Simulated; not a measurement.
GeH2Me(NMe2) (C3H11GeN). Charge 0, multiplicity 1. Geometry PBE0-D4/def2-SVP, basis def2-TZVP.

```csv
run,HOMO (eV),LUMO (eV)
A,-5.57,0.46
B,-4.67,0.04
C,-5.97,0.83
D,-9.21,3.39
E,-4.90,0.54
F,-6.13,1.17
```

HSE06 is defined as in plane-wave codes, on full-range PBE exchange. Another isomer (singlet) lies 0.60 eV lower at PBE0-D4/def2-TZVP; other spin states weren't run for this one.

The runs used HF, HSE06, PBE, PBE0, r2SCAN, r2SCAN0. Estimate which is which.

A HSE06 (range-separated); B PBE (0 % exact exchange); C PBE0 (25 % exact exchange); D HF (100 % exact exchange); E r2SCAN (0 % exact exchange); F r2SCAN0 (25 % exact exchange). Exact exchange lowers occupied and raises empty levels; among semilocal functionals meta-GGAs tend to open the gap a little, and such runs are hard to tell apart. The gap grows from 4.71 eV (PBE) to 12.60 eV (HF).

Timing: 6 timed runs behind this (inputs of 16 atoms) needed 2.4 to 6.5 s of wall time each (median 4.3 s), on 4 threads of Arm Neoverse V1. Among them: PBE0-D4/def2-TZVP single point, 4.4 s. The hosts were shared, and the program was a development build.
